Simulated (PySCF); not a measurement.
Si(Cl)(F)2(NCO) (CClF₂NOSi), SMILES F[Si](Cl)(N=C=O)F. Atoms are numbered in the order given.

```xyz
7

O      0.4257     3.4553     0.0000
C      0.1546     2.3223     0.0000
N     -0.1363     1.1553     0.0000
Si    -0.3697    -0.5105     0.0000
F     -1.2183    -0.9325     1.2905
F     -1.2183    -0.9325    -1.2905
Cl     1.3956    -1.5136     0.0000
```
Charge 0, spin multiplicity 1.

Geometry optimised at B3LYP-D3(BJ)/def2-SVP. The structure was generated by enumeration, and PubChem lists no compound with its InChIKey, so it may never have been made. One conformer was computed; it need not be the lowest.

These are B3LYP/def2-TZVP in PySCF values and carry that method's errors.

ESP charges are fitted to the potential on shells at 1.4 to 2.0 van der Waals radii. Atomic charges (e):

```json
[
 {"atom": "O1", "IAO": "-0.34", "meta-Löwdin": "-0.32", "Löwdin": "0.22", "ESP fit": "-0.32"},
 {"atom": "C2", "IAO": "0.58", "meta-Löwdin": "___", "Löwdin": "-0.31", "ESP fit": "0.54"},
 {"atom": "N3", "IAO": "-0.62", "meta-Löwdin": "___", "Löwdin": "0.09", "ESP fit": "-0.30"},
 {"atom": "Si4", "IAO": "1.70", "meta-Löwdin": "1.54", "Löwdin": "-0.38", "ESP fit": "0.50"},
 {"atom": "F5", "IAO": "-0.52", "meta-Löwdin": "-0.48", "Löwdin": "0.04", "ESP fit": "-0.18"},
 {"atom": "F6", "IAO": "-0.52", "meta-Löwdin": "-0.48", "Löwdin": "0.04", "ESP fit": "-0.18"},
 {"atom": "Cl7", "IAO": "-0.28", "meta-Löwdin": "___", "Löwdin": "0.30", "ESP fit": "-0.07"}
]
```

Problem. Some entries are withheld; supply them. (An estimate is asked for; the answer gives what the named calculation found.)

Solution. 
- C2, meta-Löwdin: 0.54
- N3, meta-Löwdin: -0.54
- Cl7, meta-Löwdin: -0.25

Computed Mayer and Wiberg (Löwdin basis) orders of the bonds:
```tsv
bond	Mayer	Wiberg
O1–C2	2.14	2.86
C2–N3	2.02	2.42
N3–Si4	1.14	1.33
Si4–F5	1.15	1.73
Si4–F6	1.15	1.73
Si4–Cl7	1.24	1.88
```
